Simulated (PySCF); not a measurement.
Precursor series Zn OCH3-N(CH3)2. Isolated molecules, 0 K electronic values unless said otherwise. One relaxed conformer stands for each flexible species; it need not be the lowest.

Calculation: TPSSh-D3(BJ)/def2-TZVP // r2SCAN-D4/def2-SVP (PySCF). 

```tsv
species	HOMO–LUMO gap (eV)	HOMO (eV)	coordination number	mean distance from the central atom to its bonded neighbours (Å)
0 of 2 OCH3 replaced by N(CH3)2	?	-6.63	2	1.762
1 of 2 OCH3 replaced by N(CH3)2 ([Zn(OCH3)(N(CH3)2)])	?	-5.24	2	1.784
2 of 2 OCH3 replaced by N(CH3)2 ([Zn(N(CH3)2)2])	4.54	-5.03	2	?
```

Question: Some entries are withheld; supply them.

Answer: 
- 0 of 2 OCH3 replaced by N(CH3)2, HOMO–LUMO gap (eV): 5.29
- 1 of 2 OCH3 replaced by N(CH3)2 ([Zn(OCH3)(N(CH3)2)]), HOMO–LUMO gap (eV): 4.30
- 2 of 2 OCH3 replaced by N(CH3)2 ([Zn(N(CH3)2)2]), mean distance from the central atom to its bonded neighbours (Å): 1.800
